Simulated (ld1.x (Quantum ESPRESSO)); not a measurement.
# Logarithmic derivatives: platinum (Pt), PAW

platinum, PAW, made with ld1.x (Quantum ESPRESSO) 7.5 (LDA (PZ), scalar-relativistic). Core [Xe] 4f14, reference 5d9 6s1 6p0. Waves: 6s (bound): rcut 1.75, rcutus 2.35 bohr; 6s channel at 2.7 Ry: rcut 1.75, rcutus 2.35 bohr; 6p (bound, empty): rcut 2.45, rcutus 3.35 bohr; 6p channel at 1.75 Ry: rcut 2.45, rcutus 3.35 bohr; 5d (bound): rcut 1.15, rcutus 1.40 bohr; 5d channel at 0.7 Ry: rcut 1.15, rcutus 1.40 bohr. Local part: all-electron potential smoothed inside 1.10 bohr (lloc = -1). Core correction: Bessel-smoothed model core inside 1.00 bohr. Augmentation charge: PSQ, inside the norm-conserving radii.

The phase is arctan(r·u′/u) with u = r·R(r), unwrapped; energies in Ry, scanned from -2 to 5 Ry. A pole is an energy at which the radial function vanishes at the test radius. The pseudo phase is shifted by a multiple of π to meet the all-electron one at the reference energy, and phase errors are pseudo minus all-electron; the curves can meet again beyond the range given. Levels narrower than the energy grid can be missing from the lists of poles.

For each channel, where are the poles, and over which energies does the pseudopotential scatter like the atom?

```
channel  radius (bohr)  reference energy (Ry)  poles, all-electron      poles, pseudo  unbroken range about the reference energy with phases within 0.05 rad  phase error 1 Ry above the reference energy (rad)
      s           3.67                  -0.44          -0.00, 3.91  -0.00, 3.79, 4.01                                                              below 3.8                                             -0.000
      p           3.67                  -0.07                 0.90         0.90, 4.33                                                              below 2.6                                             -0.000
      d           3.67                  -0.47          -0.40, 2.49        -0.40, 2.49                                                        the whole range                                             +0.000
```

Note: ghost states, extra bound levels that the all-electron valence spectrum of the same l lacks: p at -764.7 eV, s at -548.2 eV. A true bound ghost makes a file unfit for plane-wave use.

Phases in the s channel:

| E (Ry) | all-electron | pseudo |
| --- | --- | --- |
| -2.00 | 1.345 | 1.345 |
| -1.76 | 1.322 | 1.322 |
| -1.52 | 1.289 | 1.289 |
| -1.28 | 1.238 | 1.238 |
| -1.04 | 1.142 | 1.142 |
| -0.80 | 0.889 | 0.889 |
| -0.56 | -0.283 | -0.283 |
| -0.32 | -1.302 | -1.302 |
| -0.08 | -1.532 | -1.532 |
| 0.16 | -1.634 | -1.634 |
| 0.40 | -1.705 | -1.705 |
| 0.64 | -1.771 | -1.771 |
| 0.88 | -1.850 | -1.851 |
| 1.12 | -1.970 | -1.971 |
| 1.36 | -2.201 | -2.202 |
| 1.60 | -2.776 | -2.779 |
| 1.84 | -3.729 | -3.732 |
| 2.08 | -4.215 | -4.216 |
| 2.32 | -4.413 | -4.413 |
| 2.56 | -4.514 | -4.514 |
| 2.80 | -4.576 | -4.576 |
| 3.04 | -4.619 | -4.620 |
| 3.28 | -4.652 | -4.652 |
| 3.52 | -4.678 | -4.679 |
| 3.76 | -4.700 | -4.707 |
| 4.00 | -4.720 | -7.852 |
| 4.24 | -4.738 | -7.875 |
| 4.48 | -4.757 | -7.894 |
| 4.72 | -4.776 | -7.913 |
| 4.96 | -4.797 | -7.934 |

The run behind this took 2.6 s of wall time on one thread (processor not recorded).
